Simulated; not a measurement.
Reactions of CH6O3Si, SMILES `O[SiH2]C(O)O`.

Program: an electronic-structure code. Geometries: PBE0-D4/def2-TZVP. ΔE: electronic, gas phase. CCSD(T)/CBS adds triple-zeta CCSD(T) − MP2 to the extrapolated MP2 energy (def2 sets, frozen cores). This one scheme is used for every species, atoms too. No spin–orbit coupling; open shells (•) take unrestricted orbitals. Spin–orbit coupling would lower the free atoms: a little for C, O, Si. Elements past krypton have def2 core potentials. Bonds to Sn, Ti are less sure, by a few kJ/mol each and by 10 to 20 or more in all where they break to atoms, as the def2 sets lack core-valence functions. Scalar relativity is left out up to krypton. One conformer a species, not always the lowest.

Question: Order these by ΔE at CCSD(T)/CBS, lowest first. (An estimate is asked.)
A. `O[SiH2]C(O)O` + `[CH3][SnH2][Cl]` → `OC(O)[SiH3]` + `O[CH2][SnH2][Cl]`
B. `O[SiH2]C(O)O` + `[CH3][Ti]([OH])([OH])[OH]` → `C[SiH2]C(O)O` + `[OH][Ti]([OH])([OH])[OH]`
C. `O[SiH2]C(O)O` → C• + 6 H• + 3 O• + Si•
D. `O[SiH2]C(O)O` + CH₄ → `C[SiH2]C(O)O` + H₂O
E. `O[SiH2]C(O)O` + `C[SiH2]O[SiH3]` → `O[SiH2][SiH2]O[SiH3]` + `CC(O)O`
F. `O[SiH2]C(O)O` → `OCO` + `O[SiH]`
G. `O[SiH2]C(O)O` + `[OH][AlH2]` → `O[SiH2][O][AlH2]` + `OCO`
H. `O[SiH2]C(O)O` + `SS` → `O[SiH2]SS` + `OCO`

Answer: G (-154.8 kJ/mol), H (-91.6 kJ/mol), B (-46.5 kJ/mol), E (+22.7 kJ/mol), D (+97.0 kJ/mol), F (+163.3 kJ/mol), A (+216.2 kJ/mol), C (+4048.0 kJ/mol).

Largest T1 diagnostic: 0.024, for `[OH][Ti]([OH])([OH])[OH]`.

Wall times of runs on species here (3 to 13 atoms): PBE0-D4/def2-TZVP relaxation (18 runs), 0.8 s to 3.7 min each; PBE0-D4/def2-TZVP vibrational analysis (14 runs), 0.8 s to 6.1 min each. They ran on 2 to 4 threads of various AMD EPYC, Arm Neoverse and Intel Xeon processors (where recorded). Some hosts were shared, so the times are rough. The program was a development build.
